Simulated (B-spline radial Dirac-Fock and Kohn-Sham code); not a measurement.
Subshell cross sections of Hs⁵⁺, photon energy 6000 eV

System: the Hs⁵⁺ ion, [Rn] 5f14 6d3 (predicted ground configuration).

The computed values come from a B-spline atomic structure program: the independent-particle Dirac-Slater model, thresholds from Dirac-Fock. The asymmetry parameter β is from the dipole term alone. Kinetic energies are from the vacuum level. Open shells are spread statistically over j, without multiplet splitting.

The last column is dσ/dΩ = σ/(4π) · [1 − (β/2) P₂(cos θ)] at θ = 0° from the beam of unpolarised light.

```
subshell  electrons  binding (eV)  kinetic (eV)  σ (kb)     β  dσ/dΩ (kb/sr)
   3d5/2          6        5648.1         351.9     135  0.59           7.58
      4s          2        2699.5        3300.5    4.46  1.30          0.125
   4p1/2          2        2465.1        3534.9    5.32  1.52          0.101
   4p3/2          4        1870.2        4129.8    16.9  1.45          0.372
   4d3/2          4        1508.1        4491.9    19.0  1.29          0.536
   4d5/2          6        1408.2        4591.8    25.2  1.38          0.620
   4f5/2          6         931.1        5068.9    10.5  1.08          0.386
   4f7/2          8         903.0        5097.0    12.7  1.04          0.484
      5s          2         729.0        5271.0    1.51  1.40         0.0363
   5p1/2          2         626.0        5374.0    1.75  1.67         0.0232
   5p3/2          4         463.9        5536.1    4.78  1.56         0.0843
   5d3/2          4         312.6        5687.4    4.42  1.39          0.106
   5d5/2          6         288.8        5711.2    5.76  1.43          0.130
   5f5/2          6         111.2        5888.8    1.76  1.09         0.0635
   5f7/2          8         106.8        5893.2    2.09  1.04         0.0799
      6s          2         174.9        5825.1   0.365  1.43        0.00834
   6p1/2          2         137.6        5862.4   0.381  1.69        0.00466
   6p3/2          4         104.4        5895.6   0.915  1.58         0.0153
   6d3/2        1.2         63.18        5936.8   0.178  1.40        0.00424
   6d5/2        1.8         60.72        5939.3   0.229  1.42        0.00527
```

Branching ratios of the spin-orbit partners (statistical value in brackets): 4p 3.17 (2.00), 4d 1.33 (1.50), 4f 1.21 (1.33), 5p 2.73 (2.00), 5d 1.30 (1.50), 5f 1.19 (1.33), 6p 2.40 (2.00), 6d 1.28 (1.50).
